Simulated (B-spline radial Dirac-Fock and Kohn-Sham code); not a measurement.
# Ionisation of each subshell: Bh⁷⁵⁺

System: bohrium as Bh⁷⁵⁺, [Ar] 3d10 4s2 4p2 (predicted ground configuration); nuclear rms radius 5.9733 fm (A = 270).

Input file task.json (cfg lists n, l and occupation; rrms is the nuclear radius in fm):

```json
{"items": [{
  "Z": 107,
  "q": 75,
  "cfg": [[1, 0, 2], [2, 0, 2], [2, 1, 6], [3, 0, 2], [3, 1, 6], [3, 2, 10], [4, 0, 2], [4, 1, 2]],
  "A": 270,
  "rrms": 5.9733,
  "do": ["binding"]
}]}
```

Run with: `python xray_run.py task.json out`

Calculated with a radial atomic solver, using multi-electron Dirac-Fock with separately optimised hole states, Breit and Lamb-shift corrections added in first order. Electron correlation is not included. Energies are counted from the vacuum level.

All terms are in eV, carry their sign (relaxation lowers the binding energy) and add up to the binding energy; ⟨r⟩ is the mean radius of the orbital in the initial state.

```csv
subshell,−ε (Koopmans),relaxation,Breit,QED,binding energy,⟨r⟩ (bohr)
1s,175566.7,-71.30,-826.98,-445.37,174223.0,0.011
2s,39285.4,-25.53,-114.13,-82.54,39063.2,0.044
2p1/2,38275.6,-32.09,-188.49,-14.31,38040.7,0.035
2p3/2,29842.7,-23.14,-86.65,-12.37,29720.6,0.047
3s,14063.9,-4.96,-26.91,-19.72,14012.3,0.114
3p1/2,13608.3,-6.23,-43.36,-4.11,13554.6,0.106
3p3/2,11492.2,-4.09,-19.46,-3.92,11464.7,0.126
3d3/2,10830.4,-5.90,-18.56,0.94,10806.8,0.108
3d5/2,10444.0,-5.09,-12.80,0.08,10426.2,0.113
4s,6869.0,-0.57,-9.46,-6.79,6852.2,0.227
4p,6180.7,-0.51,-9.24,-1.42,6169.6,0.250
```

For the deepest level, K (1s), the Breit terms make up -0.475 % of the binding energy, QED -0.256 % and orbital relaxation -0.041 %.

Spin-orbit splittings: 2p 8320.2 eV, 3p 2089.9 eV, 3d 380.6 eV.

Going to the tabulated ground configuration of the next ion removes an electron from N2,3 (4p), computed at 6169.6 eV. NIST lists 6650 ± 100 eV as the ionisation energy of this species (theoretical), +480.43 eV from the computed value. Where a p, d or f shell is open in either ion the computed value averages over both j values and all terms, while the table refers to the lowest levels; that difference holds spin-orbit splitting (largest in heavy or highly charged ions), term energies where several electrons share open shells, and correlation, and it can reach 10 % or more.
